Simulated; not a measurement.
Consider the substitution at a C–Si bond: `C#C[SiH](F)F` + `N[SiH3]` → `C#CN[SiH3]` + `F[SiH2]F`.

Gas-phase electronic energies from the program, PBE0-D4/def2-TZVP geometries. CBS: MP2 limit from def2 TZ/QZ plus the TZ coupled-cluster correction, frozen cores. This one scheme is used for every species. DFT in def2-TZVPP.

```
             level  ΔE (kJ/mol)
         r2SCAN-D4         87.2
            r2SCAN         87.3
SCS-MP2/def2-TZVPP         94.5
      HF/CBS(def2)         87.3
```

Question: What does CCSD(T)/CBS give? (Best estimate.)

Answer: The calculation gave: +96.4 kJ/mol. The listed levels differ from it by -9.2, -9.1, -1.9, -9.1 kJ/mol.

Largest T1 diagnostic among the species: 0.013.

In def2-TZVPP, CCSD(T) changes the Hartree–Fock value by +7.4 kJ/mol (the triples alone add +0.8 kJ/mol) and MP2 changes it by +7.8 kJ/mol. At CCSD(T), def2-SVP lies −22.5 kJ/mol from the extrapolated value and def2-TZVPP −1.7 kJ/mol. Leaving LDA and LC-ωPBE aside and taking each functional with its dispersion term where it has one, the values, not all of them listed here, spread over 15.9 kJ/mol, from PBE-D4 to B97M-V. LDA lies −11.1 kJ/mol from PBE without D4.

CCSD(T)/CBS has its own doubt, a few kJ/mol and more with outer-core shells, so smaller differences from it don't rank the levels.

Wall times of runs on species here (5 to 9 atoms): LC-wPBE/def2-TZVPP single point (3 runs), 0.55 to 2.4 s each; PBE0-D4/def2-TZVP vibrational analysis (4 runs), 4.1 to 92 s each. They ran on 2 to 4 threads of AMD EPYC 7B13 or Arm Neoverse V2 (where recorded). Some hosts were shared, so the times are rough. The program was a development build.
